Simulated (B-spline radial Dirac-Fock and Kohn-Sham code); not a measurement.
The free plutonium atom: differential elastic cross section for electrons at 5 keV

Calculated with a radial finite-basis atomic code, using relativistic (Dirac) partial waves in the static field of the Dirac-Fock atom with Furness-McCarthy exchange, without polarisation or absorption potentials.

```tsv
θ (°)	dσ/dΩ (a₀²/sr)	Sherman function
0	597	0.000
1	463	0.000
2	259	0.000
3	138	0.000
5	47.8	0.000
7	19.6	0.001
10	6.83	0.001
15	2.12	-0.004
20	0.957	-0.010
25	0.516	-0.010
30	0.309	0.004
40	0.140	0.055
50	0.0744	0.049
60	0.0458	-0.075
70	0.0356	-0.176
80	0.0330	-0.104
90	0.0306	0.065
100	0.0242	0.244
110	0.0150	0.392
120	0.00850	0.242
130	0.0116	-0.312
140	0.0283	-0.302
150	0.0569	-0.190
160	0.0897	-0.109
170	0.116	-0.049
180	0.126	0.000
```

Question: What integrated cross sections go with this distribution?

Answer: The total elastic cross section is 6.34 a₀², the first transport cross section 0.508 a₀² and the second, weighted with (3/2) sin²θ, 0.620 a₀². The mean deflection is ⟨1 − cos θ⟩ = 0.0802, and 2.9 % of the collisions scatter beyond 90°.

On this grid of angles the cross section has a minimum near 120°.
